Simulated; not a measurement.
Values are calculated unless marked as measured or tabulated.
Correlation energies from several functionals, in hartree. Species: Fm99+ 1s1; Li [He] 2s1; V12+ [Ne] 3s1. Level of theory: non-relativistic Kohn-Sham, exchange-only PBE, spin-polarised, spherical densities, point nucleus (a radial shooting solver on a logarithmic mesh with Libxc functionals). Every spin shell is full or empty, so the densities are truly spherical. Functionals are evaluated on that one density, not self-consistently.

functional      Fm99+         Li      V12+
PW92        -0.083574   -0.15050   -1.0985
Wigner              0   -0.10418  -0.56406
Chachiyo    -0.083499   -0.14735   -1.0848
LYP                 0  -0.053788  -0.51099
P86         -0.080080  -0.051923  -0.54148
revTPSS             0  -0.051941  -0.44500
SCAN                0  -0.045953  -0.43740
B95                 0  -0.053798  -0.58889

Timing: 3 timed runs behind this took 0.04 to 0.09 s of wall time each, on one thread (processor not recorded).
